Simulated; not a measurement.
The polonium ion Po+, 83 electrons, occupied as [Hg] 6p2 7s1 (not the ground configuration).

All-electron calculation, Dirac Kohn-Sham, PBE, spin-unpolarised, spherical densities, point nucleus; open shells fill j = l - 1/2 first. Program: a radial shooting solver on a logarithmic mesh with Libxc functionals.

Energy parts (hartree):
total: -22247.2402
kinetic: 26150.9343
electron-nucleus: -56483.2631
Hartree: 8491.8302
exchange-correlation: -406.7416

Orbitals (lengths in bohr, moments of r in powers of bohr; <r^-3> diverges for s and p1/2; r(max) is where P^2 peaks):
[
 {"orbital": "1s1/2", "occ.": "2", "eigenvalue (hartree)": "-3422.313", "r(max)": "0.009468", "<r^-3>": "-", "<r>": "0.01553", "small-component weight": "1.03e-01"},
 {"orbital": "2s1/2", "occ.": "2", "eigenvalue (hartree)": "-617.4169", "r(max)": "0.05545", "<r^-3>": "-", "<r>": "0.06464", "small-component weight": "2.40e-02"},
 {"orbital": "2p1/2", "occ.": "2", "eigenvalue (hartree)": "-593.3840", "r(max)": "0.04041", "<r^-3>": "-", "<r>": "0.05291", "small-component weight": "2.40e-02"},
 {"orbital": "2p3/2", "occ.": "4", "eigenvalue (hartree)": "-503.0894", "r(max)": "0.04836", "<r^-3>": "25470", "<r>": "0.06208", "small-component weight": "2.10e-02"},
 {"orbital": "3s1/2", "occ.": "2", "eigenvalue (hartree)": "-150.1393", "r(max)": "0.1561", "<r^-3>": "-", "<r>": "0.1681", "small-component weight": "8.09e-03"},
 {"orbital": "3p1/2", "occ.": "2", "eigenvalue (hartree)": "-139.2923", "r(max)": "0.1452", "<r^-3>": "-", "<r>": "0.1587", "small-component weight": "8.04e-03"},
 {"orbital": "3p3/2", "occ.": "4", "eigenvalue (hartree)": "-119.0047", "r(max)": "0.1612", "<r^-3>": "6076", "<r>": "0.1754", "small-component weight": "7.15e-03"},
 {"orbital": "3d3/2", "occ.": "4", "eigenvalue (hartree)": "-101.3399", "r(max)": "0.1250", "<r^-3>": "1070", "<r>": "0.1521", "small-component weight": "7.04e-03"},
 {"orbital": "3d5/2", "occ.": "6", "eigenvalue (hartree)": "-97.05742", "r(max)": "0.1293", "<r^-3>": "863.6", "<r>": "0.1571", "small-component weight": "6.80e-03"},
 {"orbital": "4s1/2", "occ.": "2", "eigenvalue (hartree)": "-35.23654", "r(max)": "0.3500", "<r^-3>": "-", "<r>": "0.3698", "small-component weight": "2.82e-03"},
 {"orbital": "4p1/2", "occ.": "2", "eigenvalue (hartree)": "-30.50210", "r(max)": "0.3472", "<r^-3>": "-", "<r>": "0.3704", "small-component weight": "2.72e-03"},
 {"orbital": "4p3/2", "occ.": "4", "eigenvalue (hartree)": "-25.46910", "r(max)": "0.3793", "<r^-3>": "1516", "<r>": "0.4052", "small-component weight": "2.38e-03"},
 {"orbital": "4d3/2", "occ.": "4", "eigenvalue (hartree)": "-17.79700", "r(max)": "0.3697", "<r^-3>": "244.0", "<r>": "0.4079", "small-component weight": "2.17e-03"},
 {"orbital": "4d5/2", "occ.": "6", "eigenvalue (hartree)": "-16.85821", "r(max)": "0.3793", "<r^-3>": "192.2", "<r>": "0.4189", "small-component weight": "2.09e-03"},
 {"orbital": "4f5/2", "occ.": "6", "eigenvalue (hartree)": "-6.88119", "r(max)": "0.3325", "<r^-3>": "43.52", "<r>": "0.4261", "small-component weight": "1.73e-03"},
 {"orbital": "4f7/2", "occ.": "8", "eigenvalue (hartree)": "-6.66153", "r(max)": "0.3369", "<r^-3>": "41.14", "<r>": "0.4321", "small-component weight": "1.70e-03"},
 {"orbital": "5s1/2", "occ.": "2", "eigenvalue (hartree)": "-6.71430", "r(max)": "0.7540", "<r^-3>": "-", "<r>": "0.8100", "small-component weight": "7.90e-04"},
 {"orbital": "5p1/2", "occ.": "2", "eigenvalue (hartree)": "-5.04944", "r(max)": "0.7870", "<r^-3>": "-", "<r>": "0.8595", "small-component weight": "7.01e-04"},
 {"orbital": "5p3/2", "occ.": "4", "eigenvalue (hartree)": "-4.05229", "r(max)": "0.8622", "<r^-3>": "296.5", "<r>": "0.9470", "small-component weight": "5.91e-04"},
 {"orbital": "5d3/2", "occ.": "4", "eigenvalue (hartree)": "-1.71039", "r(max)": "0.9818", "<r^-3>": "33.77", "<r>": "1.150", "small-component weight": "4.03e-04"},
 {"orbital": "5d5/2", "occ.": "6", "eigenvalue (hartree)": "-1.58358", "r(max)": "1.011", "<r^-3>": "25.99", "<r>": "1.189", "small-component weight": "3.79e-04"},
 {"orbital": "6s1/2", "occ.": "2", "eigenvalue (hartree)": "-1.00937", "r(max)": "1.769", "<r^-3>": "-", "<r>": "1.993", "small-component weight": "1.43e-04"},
 {"orbital": "6p1/2", "occ.": "2", "eigenvalue (hartree)": "-0.63666", "r(max)": "2.027", "<r^-3>": "-", "<r>": "2.353", "small-component weight": "1.01e-04"},
 {"orbital": "6p3/2", "occ.": "0", "eigenvalue (hartree)": "-0.52553", "r(max)": "2.266", "<r^-3>": "32.08", "<r>": "2.645", "small-component weight": "7.95e-05"},
 {"orbital": "7s1/2", "occ.": "1", "eigenvalue (hartree)": "-0.24003", "r(max)": "4.636", "<r^-3>": "-", "<r>": "5.066", "small-component weight": "2.37e-05"}
]

The highest occupied level is 7s1/2 at -6.531 eV. The configuration is held as typed, so some empty levels lie below it. The density falls to 0.001 e/bohr^3 at r = 4.94 bohr. Summed over all electrons, <r^2> = 80.06 bohr^2, which gives a Langevin (diamagnetic) susceptibility term of -63.4 x 10^-6 cm^3/mol.

Timing: the run behind this took 0.22 s of wall time on one thread (processor not recorded).
